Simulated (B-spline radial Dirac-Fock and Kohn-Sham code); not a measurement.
# Core and valence levels of Fm⁸⁶⁺

System: fermium as Fm⁸⁶⁺ in the configuration [Ne] 3s2 3p2; nuclear rms radius 5.8852 fm (A = 257).

Level of theory: Dirac-Fock ΔSCF + Breit + QED; a B-spline atomic structure program. No correlation. Energies are counted from the vacuum level.

All terms are in eV, carry their sign (relaxation lowers the binding energy) and add up to the binding energy; ⟨r⟩ is the mean radius of the orbital in the initial state.

```csv
subshell,−ε (Koopmans),relaxation,Breit,self-energy,vacuum polarisation,binding energy,⟨r⟩ (bohr)
K,151885.4,-37.88,-629.54,-485.49,137.98,150870.4,0.012
L1,36226.1,-6.54,-79.60,-86.64,24.04,36077.4,0.049
L2,35387.8,-10.31,-132.86,-12.48,3.98,35236.2,0.039
L3,29399.0,-6.18,-61.73,-9.03,-0.55,29321.5,0.050
M1,14520.0,-0.64,-20.28,-23.34,6.51,14482.2,0.121
"M2,3",13152.0,-0.62,-20.85,-3.64,0.33,13127.2,0.129
```

For the deepest level, K (1s), the Breit terms make up -0.417 % of the binding energy, QED -0.230 % and orbital relaxation -0.025 %.

Spin-orbit splittings: 2p 5914.6 eV.

Going to the tabulated ground configuration of the next ion removes an electron from M2,3 (3p), computed at 13127.2 eV. NIST lists 14180 ± 240 eV as the ionisation energy of this species (theoretical), +1052.82 eV from the computed value. Where a p, d or f shell is open in either ion the computed value averages over both j values and all terms, while the table refers to the lowest levels; that difference holds spin-orbit splitting (largest in heavy or highly charged ions), term energies where several electrons share open shells, and correlation, and it can reach 10 % or more.
